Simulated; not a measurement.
`[CH3][Zn][NH2]` + `[AlH2][Cl]` → `[NH2][Zn][AlH][Cl]` + CH₄  (formal exchange of groups at a Zn–C bond)

Program: an electronic-structure code. Geometries: PBE0-D4/def2-TZVP. ΔE: electronic, gas phase. CBS: MP2 limit from def2 TZ/QZ plus the TZ coupled-cluster correction, frozen cores. This one scheme is used for every species. Functionals use def2-TZVPP. Scalar relativity is left out up to krypton. Each species was taken in one conformer, which may not be the lowest.

`[CH3][Zn][NH2]`:

Cartesian coordinates in Å:
```
C -0.080 1.626 -0.001
Zn 0.030 -0.298 0.026
N 0.188 -2.108 0.165
H -0.812 1.980 0.729
H -0.381 1.990 -0.986
H 0.885 2.073 0.247
H 0.815 -2.596 -0.457
H -0.644 -2.667 0.277
```

`[AlH2][Cl]`:

```xyz
4

Al    0.012   -0.160    0.001
Cl   -0.143    1.931   -0.017
H    -1.309   -0.986    0.236
H     1.440   -0.786   -0.220
```

`[NH2][Zn][AlH][Cl]`:

Cartesian coordinates in Å:
```
N -0.833 -1.409 -1.489
Zn -0.176 -0.182 -0.314
Al 0.628 1.446 1.328
Cl 1.643 0.680 3.020
H -1.169 -1.174 -2.409
H -0.604 -2.390 -1.451
H 0.511 3.029 1.315
```

CH₄:

```xyz
5

C     0.000    0.000    0.000
H     1.012   -0.290    0.281
H    -0.212    0.997    0.385
H    -0.711   -0.711    0.420
H    -0.088    0.004   -1.086
```

```csv
level,ΔE (kJ/mol)
BHLYP,-64.9
MP2/def2-SVP,-51.8
```

**Question.** What does CCSD(T)/CBS give? (An estimate is asked.)

**Answer.** Computed: -58.4 kJ/mol. The listed levels differ from it by -6.5, 6.6 kJ/mol.

Largest T1 diagnostic among the species: 0.015.

Leaving LDA and LC-ωPBE aside and taking each functional with its dispersion term where it has one, the values, not all of them listed here, spread over 9.9 kJ/mol, from PBE-D4 to B97M-V. LDA lies +6.8 kJ/mol from PBE without D4. In def2-TZVPP, CCSD(T) changes the Hartree–Fock value by +11.0 kJ/mol (the triples alone add +0.8 kJ/mol) and MP2 by +18.9 kJ/mol.

Wall-clock times of runs on species here (4 to 8 atoms): CCSD(T)/def2-SVP single point (2 runs), 0.2 s each; CCSD(T)/def2-TZVPP single point (2 runs), 0.55 to 0.85 s each; PBE0-D4/def2-TZVPP single point (4 runs), 0.25 to 4.1 s each; LC-wPBE/def2-TZVPP single point (3 runs), 0.55 to 3.5 s each; PBE0-D4/def2-TZVP relaxation (4 runs), 0.85 s to 1.9 min each; PBE0-D4/def2-TZVP vibrational analysis (4 runs), 1.7 s to 2.1 min each. They ran on 2 to 4 threads of Arm Neoverse V1 or Arm Neoverse V2 (where recorded). Some hosts were shared, and the program was a development build.
